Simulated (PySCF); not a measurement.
Geometry (Å), X unknown:
```
atom      x      y      z
  X1   0.12   0.00   0.11
  H2   0.22   0.01   1.75
  C3   0.30  -0.02  -1.84
  O4   0.47  -0.03  -2.96
  H5   1.75   0.00   0.23
  C6  -1.84  -0.02   0.28
  O7  -2.96  -0.02   0.43
  C8   0.38   1.89   0.38
  O9   0.61   2.98   0.60
 C10   0.40  -1.89   0.40
 O11   0.64  -2.97   0.65
```

Total charge 0, multiplicity 1, PBE0-D3(BJ)/def2-SVP geometry.

GIAO shieldings of the other atoms, PBE0, x2c-TZVPall-2c with free s on X and pcSseg-1 elsewhere, two-component X2C with screened spin–orbit coupling, gas phase (PySCF).

```csv
atoms,spin-free (ppm),with spin–orbit (ppm)
O4/O7,-88.5,-87.8
O9/O11,-89.7,-89.0
C3/C6,-29.2,-18.6
C8/C10,-32.0,-20.9
H2/H5,36.43,38.53
```

The difference holds spin–orbit coupling.

Task: What is X, and roughly what is its own shielding with spin–orbit coupling?

Result: X is ruthenium (Ru); σ = 1363 ppm at X1. The compound is cis-RuH2(CO)4 (SMILES [H][Ru]([H])(<-[C-]#[O+])(<-[C-]#[O+])(<-[C-]#[O+])<-[C-]#[O+]).

Of two timed runs behind this (inputs of 11 atoms), the shorter needed 2.9 min of wall time and the longer 10 min, on one thread of Arm Neoverse N1. The hosts were shared with other jobs, which can slow a run.
